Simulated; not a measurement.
This geometry of CH4ClNOSi (9 atoms, charge 0, multiplicity 1) is a first-order saddle point.

All numbers below come from an electronic-structure code, RKS BLYP/cc-pVDZ.

```xyz
9
Properties=species:S:1:pos:R:3
N 0.974 0.852 -1.087
Si 0.125 -0.333 -0.161
Cl 0.429 -2.172 -1.120
C -0.156 -0.110 1.645
O -1.586 -0.210 0.237
H 0.874 1.836 -0.817
H 1.040 0.747 -2.104
H -1.377 0.415 1.185
H -0.234 -1.072 2.204
```

Problem. Which two structures does it join? (They come from a converged band through this point; their orientation in space is the band's.)

Solution. Bonds broken: C4–O5, C4–H8. Bonds formed: O5–H8.

Image 0:

```xyz
9
Properties=species:S:1:pos:R:3
N 0.881 0.916 -1.160
Si 0.108 -0.348 -0.263
Cl 0.809 -2.170 -1.036
C -0.558 -0.252 1.435
O -1.524 -0.228 0.205
H 0.402 1.823 -1.202
H 1.288 0.675 -2.068
H -0.610 0.690 2.013
H -0.708 -1.153 2.059
```

Image 6:

```xyz
9
Properties=species:S:1:pos:R:3
N 0.703 0.910 -1.080
Si 0.246 -0.408 -0.061
Cl 0.318 -2.138 -1.289
C 0.049 -0.084 1.717
O -1.473 -0.363 0.542
H 1.112 1.748 -0.658
H 1.010 0.761 -2.043
H -1.827 0.553 0.541
H -0.050 -1.025 2.312
```

Problem. How far does it lie above each of them?

Solution. 2.49 eV above the first and 0.41 eV above the second. This is the barrier of this one path; another mechanism may lie lower. The orbitals stay closed-shell, which can raise the energy where a bond breaks towards radicals; this wasn't checked here.

Run time: 4.5 min on 2 threads of Arm Neoverse N1, with other jobs on the host, peak memory 0.15 GiB.
